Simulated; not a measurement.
Reactions of C₂H₆Cl₂SSi₂, SMILES `C=C[SiH](Cl)S[SiH2]Cl`.

Program: an electronic-structure code. Geometries: PBE0-D4/def2-TZVP. ΔE: electronic, gas phase. CBS: MP2 limit from def2 TZ/QZ plus the TZ coupled-cluster correction, frozen cores. This one scheme is used for every species, atoms too. Functionals use def2-TZVPP. Open shells (•) are unrestricted, without spin–orbit coupling. Spin–orbit coupling would lower the free atoms: a little for C, Cl, S, Si. For Br outer-core shells are correlated without core-valence functions, so the limit isn't a true one: a few kJ/mol of doubt a bond, and 10 to 20 or more in all where bonds break to atoms. Scalar relativity is left out up to krypton. Each species was taken in one conformer, which may not be the lowest.

```json
{"reaction": "`C=C[SiH](Cl)S[SiH2]Cl` + `C=C[Si](F)(Cl)Cl` → `C=C[SiH](Cl)C=C` + `F[Si](Cl)(Cl)S[SiH2]Cl`", "ωB97X-V (kcal/mol)": "4.4", "CCSD(T)/CBS(def2) (kcal/mol)": "4.5"}
{"reaction": "`C=C[SiH](Cl)S[SiH2]Cl` + H₂ → `Cl[SiH2]S[SiH2]Cl` + `C=C`", "ωB97X-V (kcal/mol)": "-1.7", "CCSD(T)/CBS(def2) (kcal/mol)": "-0.9"}
{"reaction": "`C=C[SiH](Cl)S[SiH2]Cl` + `F[SiH](Cl)Cl` → `C=C[SiH2]Cl` + `F[Si](Cl)(Cl)S[SiH2]Cl`", "ωB97X-V (kcal/mol)": "3.0", "CCSD(T)/CBS(def2) (kcal/mol)": "3.5"}
{"reaction": "`C=C[SiH](Cl)S[SiH2]Cl` + H–F → `C=C[SiH](F)S[SiH2]Cl` + HCl", "ωB97X-V (kcal/mol)": "-9.9", "CCSD(T)/CBS(def2) (kcal/mol)": "-8.5"}
{"reaction": "`C=C[SiH](Cl)S[SiH2]Cl` → 2 C• + 2 Cl• + 6 H• + S• + 2 Si•", "ωB97X-V (kcal/mol)": "1124.2", "CCSD(T)/CBS(def2) (kcal/mol)": "1118.9"}
{"reaction": "`C=C[SiH](Cl)S[SiH2]Cl` + H–F → `F[SiH](Cl)S[SiH2]Cl` + `C=C`", "ωB97X-V (kcal/mol)": "-30.4", "CCSD(T)/CBS(def2) (kcal/mol)": "-28.7"}
{"reaction": "`C=C[SiH](Cl)S[SiH2]Cl` + HBr → `C=C[SiH](Cl)Br` + `S[SiH2]Cl`", "ωB97X-V (kcal/mol)": "-5.8", "CCSD(T)/CBS(def2) (kcal/mol)": "-5.7"}
{"reaction": "`C=C[SiH](Cl)S[SiH2]Cl` + CH₄ → `C[SiH](Cl)S[SiH2]Cl` + `C=C`", "ωB97X-V (kcal/mol)": "1.8", "CCSD(T)/CBS(def2) (kcal/mol)": "2.0"}
```

Largest T1 diagnostic: 0.012, for Si•.

Wall times of runs on species here (2 to 13 atoms): PBE0-D4/def2-TZVPP single point (18 runs), 0.05 to 9 s each on 2 to 4 threads, plus one NVIDIA H100 GPU for 6 of the runs; PBE0-D4/def2-TZVP relaxation (18 runs), 0.15 to 56 s each on 2 to 4 threads, plus one NVIDIA H100 GPU for 7 of the runs. They ran on various AMD EPYC, Arm Neoverse and Intel Xeon processors (where recorded). Some hosts and some GPUs were shared, so the times are rough. The program was a development build.
